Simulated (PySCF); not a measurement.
Isomers of C4H9FSi.

All values: PBE0/pcSseg-1 (PySCF) at GFN2-xTB geometries, gas phase, one conformer each.

**Question.** Rank by HOMO–LUMO gap, lowest first.
A. `[CH2:1]=[C:2]([F:3])[CH2:4][SiH2:5][CH3:6]` with C1–C2–C4–Si5 -107°, C2–C4–Si5–C6 -179°
B. `[CH3:1]/[CH:2]=[C:3](/[SiH3:4])[CH2:5][F:6]` with C2–C3–C5–F6 179°
C. `[F:1][CH2:2][C@@H:3]1[CH2:4][CH2:5][SiH2:6]1` with F1–C2–C3–C4 64°, C2–C3–C4–C5 -136°, C3–C4–C5–Si6 13°, C4–C5–Si6–C3 -11°, C2–C3–Si6–C5 130°
D. `C[C@@]1([SiH3])C[C@H]1F`
E. `[F:1][SiH:2]1[CH2:3][CH2:4][CH2:5][CH2:6]1` with F1–Si2–C3–C4 -128°, Si2–C3–C4–C5 38°, C3–C4–C5–C6 -51°, C4–C5–C6–Si2 37°

**Answer.** B (7.21 eV), A (7.56 eV), C (8.21 eV), D (8.45 eV), E (8.97 eV).

**Question.** Rank by LUMO energy, highest first.
A. `[CH3:1]/[CH:2]=[C:3](/[SiH3:4])[CH2:5][F:6]` with C2–C3–C5–F6 179°
B. `[CH2:1]=[C:2]([F:3])[CH2:4][SiH2:5][CH3:6]` with C1–C2–C4–Si5 -107°, C2–C4–Si5–C6 -179°
C. `[F:1][CH2:2][C@@H:3]1[CH2:4][CH2:5][SiH2:6]1` with F1–C2–C3–C4 64°, C2–C3–C4–C5 -136°, C3–C4–C5–Si6 13°, C4–C5–Si6–C3 -11°, C2–C3–Si6–C5 130°
D. `C[C@@]1([SiH3])C[C@H]1F`
E. `[F:1][SiH:2]1[CH2:3][CH2:4][CH2:5][CH2:6]1` with F1–Si2–C3–C4 -128°, Si2–C3–C4–C5 38°, C3–C4–C5–C6 -51°, C4–C5–C6–Si2 37°

**Answer.** E (0.81 eV), D (0.65 eV), B (0.51 eV), C (0.30 eV), A (-0.14 eV).

**Question.** Rank by dipole moment, highest first.
A. `[F:1][CH2:2][C@@H:3]1[CH2:4][CH2:5][SiH2:6]1` with F1–C2–C3–C4 64°, C2–C3–C4–C5 -136°, C3–C4–C5–Si6 13°, C4–C5–Si6–C3 -11°, C2–C3–Si6–C5 130°
B. `[F:1][SiH:2]1[CH2:3][CH2:4][CH2:5][CH2:6]1` with F1–Si2–C3–C4 -128°, Si2–C3–C4–C5 38°, C3–C4–C5–C6 -51°, C4–C5–C6–Si2 37°
C. `C1[C@@]([SiH3])([C@@H]1F)C`
D. `[CH2:1]=[C:2]([F:3])[CH2:4][SiH2:5][CH3:6]` with C1–C2–C4–Si5 -107°, C2–C4–Si5–C6 -179°
E. `[CH3:1]/[CH:2]=[C:3](/[SiH3:4])[CH2:5][F:6]` with C2–C3–C5–F6 179°

**Answer.** E (2.52 D), D (2.06 D), B (1.89 D), A (1.70 D), C (1.27 D).

All values together:

| SMILES | μ (D) | HOMO (eV) | LUMO (eV) | lowest IAO charge (e) | highest IAO charge (e) | lowest Hirshfeld charge (e) | highest Hirshfeld charge (e) |
| --- | --- | --- | --- | --- | --- | --- | --- |
| C=C(F)C[SiH2]C | 2.06 | -7.05 | 0.51 | -0.719 (C) | +0.783 (Si) | -0.212 (C) | +0.353 (Si) |
| F[SiH]1CCCC1 | 1.89 | -8.16 | 0.81 | -0.576 (C) | +1.197 (Si) | -0.216 (F) | +0.449 (Si) |
| C/C=C(/[SiH3])CF | 2.52 | -7.35 | -0.14 | -0.431 (C) | +0.608 (Si) | -0.113 (C) | +0.290 (Si) |
| C[C@@]1([SiH3])C[C@H]1F | 1.27 | -7.81 | 0.65 | -0.412 (C) | +0.606 (Si) | -0.118 (C) | +0.316 (Si) |
| FC[C@@H]1CC[SiH2]1 | 1.70 | -7.91 | 0.30 | -0.540 (C) | +0.727 (Si) | -0.162 (C) | +0.343 (Si) |

Conformers: `[CH2:1]=[C:2]([F:3])[CH2:4][SiH2:5][CH3:6]` with C1–C2–C4–Si5 -107°, C2–C4–Si5–C6 -179°; `[F:1][SiH:2]1[CH2:3][CH2:4][CH2:5][CH2:6]1` with F1–Si2–C3–C4 -128°, Si2–C3–C4–C5 38°, C3–C4–C5–C6 -51°, C4–C5–C6–Si2 37°; `[CH3:1]/[CH:2]=[C:3](/[SiH3:4])[CH2:5][F:6]` with C2–C3–C5–F6 179°; `[F:1][CH2:2][C@@H:3]1[CH2:4][CH2:5][SiH2:6]1` with F1–C2–C3–C4 64°, C2–C3–C4–C5 -136°, C3–C4–C5–Si6 13°, C4–C5–Si6–C3 -11°, C2–C3–Si6–C5 130°.

Cost: 5 timed runs behind this (PBE0/pcSseg-1 NMR shielding; inputs of 15 atoms) needed 15 to 30 s of wall time each (median 18 s), on one thread of various Arm Neoverse processors (where recorded). Some hosts were shared, so the times are rough.
